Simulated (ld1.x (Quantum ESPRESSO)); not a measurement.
I: TM pseudisation with LDA (PZ), fully relativistic reference atom.

| Quantity | Value |
| --- | --- |
| Element | I |
| Generator | ld1.x (Quantum ESPRESSO) 7.5 |
| Type | norm-conserving Troullier–Martins (Kleinman–Bylander form) |
| Functional | LDA (PZ) |
| Relativity | fully relativistic |
| Frozen core | [Kr] 4d10 |
| Valence charge | 7 |
| Reference configuration | 5s2 5p5 |
| Partial waves | 5s (bound): rc 1.75 bohr; 5p (bound): rc 0.80 bohr |
| Local potential | the p channel |
| Core correction | Bessel-smoothed model core inside 0.40 bohr |

Open shells are filled in proportion to 2j + 1 (rel_dist='average').

All-electron outer shells of the reference configuration (LDA (PZ), scalar-relativistic, ld1.x):

```csv
shell,level (eV),outermost node (bohr),outermost maximum (bohr)
4p,-127.33,0.37,0.72
4d,-50.33,0.35,0.78
5s,-17.65,0.88,1.70
5p,-7.25,0.96,2.02
```

(1) Does the generator finish with these settings?

Answers

(1) No. ld1.x (Quantum ESPRESSO) 7.5 stopped with "run_pseudo: Errors in PS-KS equation": the pseudo-atom solver did not find the valence states with the expected number of nodes, which is the usual sign of a ghost state. The 5p radius of 0.80 bohr lies inside the outermost node of the all-electron wave at 0.96 bohr. Before that it printed "Warning: n=2, l=1 expected 0 nodes, found 1".

The run behind this lasted 0.31 s of wall time on one thread (processor not recorded).
